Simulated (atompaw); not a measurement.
**Building the PAW (atompaw) potential for Mg (Z = 12) (PBE, non-relativistic).**

* Element: Mg (Z = 12)
* Generator: atompaw 4.2.0.5
* Type: PAW
* Functional: PBE
* Relativity: non-relativistic
* Frozen core: [Ne]
* Valence charge: 2
* Reference configuration: 3s2 3p0
* Partial waves: 3s (bound): rc 3.00 bohr; 3s channel at 0.6 Ry: rc 3.00 bohr; 3p (bound, empty): rc 3.00 bohr; 3p channel at 2.35 Ry: rc 3.00 bohr
* Local potential: vpsmatchnc scheme with l = 2 at -0.5 Ry, radius 2.85 bohr
* Core correction: smooth core density matched at 2.95 bohr
* Augmentation charge: sinc compensation charge, radius 2.80 bohr; PAW radius 3.00 bohr; waves and projectors: custom polynom2 7 10 vanderbiltortho

All-electron outer shells of the reference configuration (PBE, non-relativistic, ld1.x):

```csv
shell,level (eV),outermost node (bohr),outermost maximum (bohr)
2p,-46.66,–,0.48
3s,-4.70,0.90,2.56
3p,-1.34,0.96,3.46
```

Task: Does the generator finish with these settings?

Result: Yes, a potential is produced.

Task: Estimate the cutoffs (Ry, on a coarse ladder) from which the occupation-weighted sum of valence levels, in a spherical-Bessel basis at the reference potential, stays within 10 and 1 mRy of its value at 400 Ry.

Result: 6 Ry and 8 Ry.

Task: Does the potential have ghost states?

Result: No extra level below or beside the all-electron valence levels (s, p, d, f tested).

Task: Is the overlap operator S = 1 + Σ q|β⟩⟨β| positive definite (Bessel basis up to 400 Ry)?

Result: Yes: its lowest eigenvalue is 0.83 (p channel).

Timing: the atompaw run behind this needed 0.34 s of wall time on one thread (processor not recorded).
